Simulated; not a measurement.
C₃H₃FZn, SMILES `F[C]1=C[CH2][Zn]1`, relaxed with RKS PBE-D4/def2-SVP from a rough embedded geometry. The force threshold is 0.03 eV/Å; the program also tests the step.

The species carries charge 0 and has multiplicity 1.

Start:

```xyz
8

F    -2.346   -0.035    0.723
C    -1.067    0.098    0.318
C    -0.160   -0.745   -0.153
C     0.844    0.288   -0.142
Zn    0.003    1.756    0.353
H    -0.184   -1.824   -0.344
H     1.713    0.050    0.461
H     1.197    0.412   -1.218
```

```json
{"step": "1", "energy (eV)": "-54265.3450", "largest force (eV/Å)": "9.567", "largest move (Å)": "0.000"}
{"step": "2", "energy (eV)": "-54267.5785", "largest force (eV/Å)": "4.561", "largest move (Å)": "0.199"}
{"step": "3", "energy (eV)": "-54268.2713", "largest force (eV/Å)": "1.147", "largest move (Å)": "0.195"}
{"step": "4", "energy (eV)": "-54268.3284", "largest force (eV/Å)": "0.735", "largest move (Å)": "0.065"}
{"step": "5", "energy (eV)": "-54268.3518", "largest force (eV/Å)": "0.367", "largest move (Å)": "0.056"}
{"step": "6", "energy (eV)": "-54268.3568", "largest force (eV/Å)": "0.161", "largest move (Å)": "0.014"}
{"step": "7", "energy (eV)": "-54268.3574", "largest force (eV/Å)": "0.048", "largest move (Å)": "0.005"}
{"step": "8", "energy (eV)": "-54268.3574", "largest force (eV/Å)": "0.042", "largest move (Å)": "0.008"}
{"step": "9", "energy (eV)": "-54268.3576", "largest force (eV/Å)": "0.007", "largest move (Å)": "0.005"}
```

End:

```xyz
8

F    -2.495   -0.375    0.661
C    -1.307    0.190    0.431
C    -0.217   -0.488   -0.041
C     1.080    0.247   -0.268
Zn   -0.094    1.785    0.416
H    -0.296   -1.575   -0.253
H     1.919   -0.077    0.380
H     1.410    0.294   -1.325
```

Run time 6 s (4 threads of an Intel Xeon 6975P-C on a shared host); peak host memory 0.17 GiB.
